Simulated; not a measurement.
Input (PBE0/def2-TZVPD):

Input:
```yaml
crystal:
  periodic: [false, false, false]
  atoms:
    - {symbol: W, position_ang: [-0.03715064, -0.06264875, -0.05076044]}
    - {symbol: O, position_ang: [1.65437362, -0.15395893, -0.54203499]}
    - {symbol: O, position_ang: [-0.40034534, -0.64888629, 1.57261805]}
    - {symbol: O, position_ang: [-0.91038481, 1.38234614, -0.56104901]}
basis:
  gaussian:
    orbitals: def2-TZVPD
hamiltonian:
  xc: {name: PBE0}
total_charge: -1
magnetization: {spin_polarized: true, initial_magnetization: 1}
output: {forces: true}
```

End of the output:

```
mean field: 0.86 GiB planned
mean field evaluation 1: about -7956.9749 eV, gradient 5.4e1 eV
mean field evaluation 2: about -7821.3638 eV, gradient 2.0e2 eV
mean field evaluation 4: about -7967.8946 eV, gradient 4.3e0 eV
mean field evaluation 8: about -7967.9813 eV, gradient 2.2e-1 eV
mean field evaluation 16: about -7968.0178 eV, gradient 6.4e-4 eV
mean field -7968.01776133 eV, -292.8192518124 hartree, gradient 2.2e-5 eV, S^2 0.759806; 0 other end points of the search recorded, 0 dependent functions left out
the calculation of the forces begins
reference -7968.01779898 eV, -292.8192531959 hartree; 20, 19 occupied and 143, 144 virtual orbitals, 968 factors
Total energy: -7968.01779898 eV, -292.8192531959 hartree
Atom 0 at    -0.037151    -0.062649    -0.050760 Å, force     0.160139     0.270419     0.218891 eV/Å
Atom 1 at     1.654374    -0.153959    -0.542035 Å, force    -0.570125     0.026339     0.161501 eV/Å
Atom 2 at    -0.400345    -0.648886     1.572618 Å, force     0.119455     0.192441    -0.548193 eV/Å
Atom 3 at    -0.910385     1.382346    -0.561049 Å, force     0.290531    -0.489198     0.167801 eV/Å
Dipole moment:    -0.153858    -0.259457    -0.210222 e Å
```
